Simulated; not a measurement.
Reactions of CH$_{4}$BClOS (`CSB(O)Cl`).

Calculated with an electronic-structure code (gas phase, PBE0-D4/def2-TZVP geometries, no zero-point term in ΔE). CBS: MP2 limit from def2 TZ/QZ plus the TZ coupled-cluster correction, frozen cores. This one scheme is used for every species. DFT in def2-TZVPP. B3LYP here is the variant with VWN-RPA as its local correlation; programs differ in this. For Ga outer-core shells are correlated without core-valence functions, which leaves a few kJ/mol of doubt a bond. Scalar relativity is left out up to krypton. One conformer a species, not always the lowest.

```csv
reaction,CCSD(T)/CBS(def2) (kcal/mol)
`CSB(O)Cl` + H₂O → `OB(O)Cl` + CH₃SH,?
`CSB(O)Cl` + `O[SiH3]` → `OB(Cl)O[SiH3]` + CH₃SH,-14.0
`CSB(O)Cl` + H₂ → `CSBO` + HCl,16.7
`CSB(O)Cl` + `B[S][AlH2]` → `BSB(O)Cl` + `C[S][AlH2]`,?
`CSB(O)Cl` + H₂ → `CSBCl` + H₂O,?
`CSB(O)Cl` + `C#[C][AlH2]` → `C#[C][AlH][CH3]` + `OB(S)Cl`,-12.6
`CSB(O)Cl` + H–F → `CSB(F)Cl` + H₂O,-0.9
`CSB(O)Cl` + `[F][Ga]([F])[F]` → `CSB(O)F` + `[F][Ga]([F])[Cl]`,-21.0
`CSB(O)Cl` + `OB(F)CF` → `OB(Cl)CF` + `CSB(O)F`,6.4
```

Q: Fill in the missing values. (Best estimate.)

A: Computed: `CSB(O)Cl` + H₂O → `OB(O)Cl` + CH₃SH: -12.2 kcal/mol; `CSB(O)Cl` + `B[S][AlH2]` → `BSB(O)Cl` + `C[S][AlH2]`: +4.9 kcal/mol; `CSB(O)Cl` + H₂ → `CSBCl` + H₂O: +23.3 kcal/mol.

Largest T1 diagnostic: 0.015, for `[F][Ga]([F])[F]`.

Wall times of runs on species here (2 to 9 atoms): PBE0-D4/def2-TZVPP single point (23 runs), 0.05 to 10 s each; PBE0-D4/def2-TZVP vibrational analysis (22 runs), 0.15 s to 4 min each. They ran on 2 to 4 threads of various AMD EPYC, Arm Neoverse and Intel Xeon processors (where recorded). Some hosts were shared, so the times are rough. The program was a development build.
